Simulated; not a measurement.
Task: Charge is removed step by step from the 5s1/2 level of Lu2+, starting from [Xe] 4f14 6s1. Level of theory: Dirac Kohn-Sham, PBE, spin-unpolarised, spherical densities, point nucleus (a radial shooting solver on a logarithmic mesh with Libxc functionals). At the starting occupation the eigenvalue is -78.237 eV. Estimate the energy to remove one whole electron from this level, the eigenvalue at the end, and how far E(n) bends from a straight line.

Result: Delta-SCF 86.156 eV; final eigenvalue -94.234 eV; the deviation from the straight line is -2.000 eV at 0.5 electron removed, the largest on the grid computed. Slater's transition state (half an electron removed) gives 86.117 eV. Integrating minus the eigenvalue over the occupation (Janak's theorem) gives 86.156 eV. The mean slope of the eigenvalue, de/dn, is 16.0 eV per electron.

Run times: 9 timed runs behind this needed 0.23 to 0.24 s of wall time each (median 0.23 s), on one thread (processor not recorded).
